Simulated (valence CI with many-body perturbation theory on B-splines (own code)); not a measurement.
# Rf XXXI: E2, M1 decay

Level of theory: relativistic CI+MBPT: six valence electrons over a frozen Dirac-Fock core [Xe] 4f14, a basis of 7 s, 7 p, 8 d, 6 f, 4 g, 1 h functions for each j, with the one-electron correlation potential Σ1, the two-electron term Σ2, the three-electron term Σ3, Breit, model QED; selected CI, second order for the rest, scaled by the run's own slope (own B-spline code, finite nucleus).

No measured spectrum was set against this ion. As an estimate, large intervals hold to a few tenths of a per cent, small ones and those within an open d or f shell to about a per cent. Not all symmetries were solved, so the list stops early. Among the levels kept, up to 490 cm⁻¹ of a level comes from second order outside the variational space, and about a tenth of that is noise between levels of different J, which matters for small intervals. Only levels of the ground parity were solved; by the run's estimate the other parity begins above the list, which can be wrong where configurations are misplaced.

Lines 1 to 8 of 8 in falling wavelength, among levels below 24.621 eV, chosen from the decays that carry over 1 % of a level's rate. Wavelengths and rates use the calculated energies. Electric multipoles are in the length gauge, E1 and E2 with the static RPA response of the core. Weak lines are less certain than strong ones. Lines between different terms over intervals too small for the method are left out, as are lines whose strength nearly cancels. The highest levels of a list are the least certain.

Levels are named by their leading jj configuration (3d3/2^4 stands for four electrons in 3d with j = 3/2), which in mixed levels can hold well under half, so a name can repeat and another be missing.

```
λ vac (nm)                  Upper                  Lower  Type   A (s⁻¹)  Branch %
     620.4  (5d3/2^4 5d5/2^2) J=2  (5d3/2^4 5d5/2^2) J=4    E2  3.45e-03     100.0
     244.6  (5d3/2^4 5d5/2^2) J=0  (5d3/2^4 5d5/2^2) J=2    E2  1.37e+00     100.0
     78.54  (5d3/2^3 5d5/2^3) J=1  (5d3/2^4 5d5/2^2) J=0    M1  1.75e+04      11.4
     63.41  (5d3/2^3 5d5/2^3) J=3  (5d3/2^4 5d5/2^2) J=2    M1  3.57e+04      26.6
     59.45  (5d3/2^3 5d5/2^3) J=1  (5d3/2^4 5d5/2^2) J=2    M1  1.36e+05      88.6
     57.53  (5d3/2^3 5d5/2^3) J=3  (5d3/2^4 5d5/2^2) J=4    M1  9.86e+04      73.4
     56.41  (5d3/2^3 5d5/2^3) J=4  (5d3/2^4 5d5/2^2) J=4    M1  1.22e+05     100.0
     50.89  (5d3/2^3 5d5/2^3) J=5  (5d3/2^4 5d5/2^2) J=4    M1  2.76e+04      98.9
```

The run behind this took 39 min on one thread of Intel Xeon at 2.3 GHz. The host was shared with other jobs, which can slow a run.
